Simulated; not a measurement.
Consider the formal exchange of groups at a C–Si bond: `CC[Si]Cl` + `[AlH2][Br]` → `C[CH2][AlH][Br]` + `[SiH]Cl`.

Calculated with an electronic-structure code (gas phase, PBE0-D4/def2-TZVP geometries, no zero-point term in ΔE). CCSD(T)/CBS adds triple-zeta CCSD(T) − MP2 to the extrapolated MP2 energy (def2 sets, frozen cores). This one scheme is used for every species. DFT in def2-TZVPP. For Br outer-core shells are correlated without core-valence functions, which leaves a few kJ/mol of doubt a bond. Scalar relativity is left out up to krypton. One conformer a species, not always the lowest.

```csv
species,r2SCANh energy (Eh)
`CC[Si]Cl`,-828.85778
`[AlH2][Br]`,-2817.79592
`C[CH2][AlH][Br]`,-2896.41274
`[SiH]Cl`,-750.23679
```

Q: Work out ΔE.

A: ΔE = (-2896.41274) + (-750.23679) − (-828.85778) − (-2817.79592) = 0.00417 Eh = +10.9 kJ/mol. CCSD(T)/CBS gives +9.5 kJ/mol.

Largest T1 diagnostic among the species: 0.013.

Leaving LDA and LC-ωPBE aside and taking each functional with its dispersion term where it has one, the values, not all of them listed here, spread over 7.9 kJ/mol, from B2PLYP to B97M-V. LDA lies +5.9 kJ/mol from PBE without D4. The D4 term adds +3.0 kJ/mol with B3LYP and +1.4 kJ/mol with PBE0; it sums over pairs of atoms, weighted by their polarisabilities, and B3LYP, whose exchange is more repulsive, gets the larger term.

B3LYP here is the variant with VWN-RPA as its local correlation; programs differ in this.

Wall-clock times of runs on species here (3 to 10 atoms): PBE0-D4/def2-TZVPP single point (4 runs), 0.91 to 3.9 s each; B97M-V/def2-TZVPP single point (4 runs), 3.1 to 12 s each; PBE0-D4/def2-TZVP relaxation (4 runs), 5.5 s to 1.8 min each; PBE0-D4/def2-TZVP vibrational analysis (4 runs), 11 s to 2.5 min each. They ran on 2 to 4 threads of AMD EPYC 7R13 (where recorded). Some hosts were shared, so the times are rough. The program was a development build.
